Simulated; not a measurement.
Ionisation ladder of ytterbium, from Yb XXIII to Yb XLIV. Each ion is in the ground configuration listed by NIST, and IE = E(next ion) - E(this ion). Method: Dirac Kohn-Sham, PBE, spin-unpolarised, spherical densities, point nucleus; open shells are shared between the two j in proportion to 2j + 1; computed with a radial shooting solver on a logarithmic mesh with Libxc functionals.

species         configuration  IE, Delta-SCF (eV)  -e(HOMO) (eV)   HOMO  IE, NIST (eV)       kind  error (eV)
Yb XXIII        [Kr] 4d10 4f2              615.26         592.09  4f7/2            610     theory        +5.3
Yb XXIV         [Kr] 4d10 4f1              660.12         636.34  4f7/2            651     theory        +9.1
Yb XXV              [Kr] 4d10              887.75         860.46  4d5/2            882     theory        +5.7
Yb XXVI              [Kr] 4d9              933.13         905.41  4d5/2            924     theory        +9.1
Yb XXVII             [Kr] 4d8              979.14         951.00  4d5/2            971     theory        +8.1
Yb XXVIII            [Kr] 4d7              1025.8         997.20  4d5/2           1019     theory        +6.8
Yb XXIX              [Kr] 4d6              1073.0         1044.0  4d5/2           1065     theory        +8.0
Yb XXX               [Kr] 4d5              1120.8         1091.4  4d5/2           1114     theory        +6.8
Yb XXXI              [Kr] 4d4              1169.2         1139.4  4d5/2           1175     theory        -5.8
Yb XXXII             [Kr] 4d3              1218.2         1188.0  4d5/2           1224     theory        -5.8
Yb XXXIII            [Kr] 4d2              1267.8         1237.2  4d5/2           1275     theory        -7.2
Yb XXXIV             [Kr] 4d1              1317.9         1286.9  4d5/2           1324     theory        -6.1
Yb XXXV                  [Kr]              1542.5         1493.9  4p3/2           1516     theory       +26.5
Yb XXXVI    [Ar] 3d10 4s2 4p5              1593.4         1544.4  4p3/2           1564     theory       +29.4
Yb XXXVII   [Ar] 3d10 4s2 4p4              1644.7         1595.1  4p3/2           1618     theory       +26.7
Yb XXXVIII  [Ar] 3d10 4s2 4p3              1696.2         1646.1  4p3/2           1668     theory       +28.2
Yb XXXIX    [Ar] 3d10 4s2 4p2              1747.9         1697.3  4p3/2           1789     theory       -41.1
Yb XL       [Ar] 3d10 4s2 4p1              1799.7         1748.6  4p3/2           1845     theory       -45.3
Yb XLI          [Ar] 3d10 4s2              1989.5         1962.9  4s1/2           1978     theory       +11.5
Yb XLII         [Ar] 3d10 4s1              2043.3         2016.3  4s1/2           2036  semi-emp.        +6.9
Yb XLIII            [Ar] 3d10              3464.5         3384.2  3d5/2           3443     theory       +21.5
Yb XLIV              [Ar] 3d9              3584.5         3503.0  3d5/2           3555     theory       +29.5

Reference values: NIST Atomic Spectra Database (exp. = measured, semi-emp. = semi-empirical, theory = theoretical value adopted there). Errors are taken from the NIST values before rounding. The ionisation energy per charge of the ion left behind rises most, in proportion, at Yb XLIII ([Ar] 3d10), from 48.649 to 80.571 eV. Spin polarisation and multiplet splitting are left out, so open shells lie too high by an amount that depends on their filling. Sharing an open shell by 2j + 1 raises it above the true ground level by a part of the spin-orbit splitting, which enters the differences from NIST.

Beside tabulated values, note that spin-unpolarised runs miss the spin-polarisation part of the exchange energy of open shells.

Time and hardware: 23 timed runs behind this took 0.1 to 0.15 s of wall time each (median 0.12 s), on one thread (processor not recorded).
